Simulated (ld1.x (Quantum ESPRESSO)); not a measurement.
**C (Z = 6) TM: all-electron and pseudo phase curves**

```
Element                 : carbon (C)
Generator               : ld1.x (Quantum ESPRESSO) 7.5
Type                    : norm-conserving Troullier–Martins (Kleinman–Bylander form)
Functional              : LDA (PZ)
Relativity              : scalar-relativistic
Frozen core             : [He]
Valence charge          : 4
Reference configuration : 2s2 2p2
Partial waves           : 2s (bound): rc 1.35 bohr; 2p (bound): rc 2.60 bohr
Local potential         : all-electron potential smoothed inside 1.85 bohr (lloc = -1)
Core correction         : none
```

The phase is arctan(r·u′/u) with u = r·R(r), unwrapped; energies in Ry, scanned from -3 to 5 Ry. A pole is an energy at which the radial function vanishes at the test radius. The pseudo phase is shifted by a multiple of π to meet the all-electron one at the reference energy, and phase errors are pseudo minus all-electron; the curves can meet again beyond the range given. Levels narrower than the energy grid can be missing from the lists of poles.

Problem. For each channel, where are the poles, and over which energies does the pseudopotential scatter like the atom?

Solution.

| channel | radius (bohr) | reference energy (Ry) | poles, all-electron | poles, pseudo | unbroken range about the reference energy with phases within 0.05 rad | phase error 1 Ry above the reference energy (rad) |
| --- | --- | --- | --- | --- | --- | --- |
| s | 2.86 | -1.00 | -0.79, 3.71 | -0.79, 3.78 | the whole range | +0.001 |
| p | 2.86 | -0.40 | -0.12, 3.65 | -0.12, 4.26 | below 0.9 | +0.021 |

Phases in the s channel:

| E (Ry) | all-electron | pseudo |
| --- | --- | --- |
| -3.00 | 1.345 | 1.345 |
| -2.52 | 1.315 | 1.315 |
| -2.04 | 1.264 | 1.264 |
| -1.56 | 1.131 | 1.131 |
| -1.08 | -0.694 | -0.694 |
| -0.60 | -1.685 | -1.685 |
| -0.12 | -1.838 | -1.837 |
| 0.36 | -1.998 | -1.996 |
| 0.84 | -2.349 | -2.338 |
| 1.32 | -3.403 | -3.367 |
| 1.80 | -4.226 | -4.209 |
| 2.28 | -4.482 | -4.473 |
| 2.76 | -4.596 | -4.590 |
| 3.24 | -4.664 | -4.659 |
| 3.72 | -4.713 | -4.707 |
| 4.20 | -4.755 | -4.748 |
| 4.68 | -4.796 | -4.788 |

Run time: the calculation behind this took 2.5 s (wall time) on one thread (processor not recorded).
